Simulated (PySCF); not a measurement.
Al(F)(Me)2(OH2) (C2H8AlFO), SMILES O.[CH3][Al]([CH3])[F] (of its parts, which are bonded in the computed structure), neutral, multiplicity 1. The structure is a stationary point at B3LYP-D3(BJ)/def2-SVP. The structure was generated by enumeration; whether it is a known compound was not checked.

Computed with B3LYP-D3(BJ)/def2-SVP (PySCF).

Harmonic wavenumbers (cm⁻¹): 82, 99, 136, 142, 165, 206, 213, 256, 377, 509, 542, 597, 609, 635, 685, 701, 729, 834, 1222, 1225, 1428, 1433, 1436, 1441, 1603, 3002, 3010, 3082, 3085, 3090, 3098, 3705, 3832. Rotational constants (GHz): 3.196, 3.035, 2.588; symmetry number 1.

Problem. Work out the zero-point energy and the ideal-gas rigid-rotor harmonic-oscillator thermochemistry at 298.15 K and 1 atm.

Solution. ZPE = ½ Σ hcν = ½ × 43210 cm⁻¹ = 61.77 kcal/mol. H − E(el) = 68.34 kcal/mol. Entropy in cal/(mol K): translation 39.54, rotation 26.95, vibration 25.98, total 92.47. G − E(el) = 40.77 kcal/mol. Cp = 33.76 cal/(mol K). Modes under 150 cm⁻¹ make the vibrational entropy uncertain.
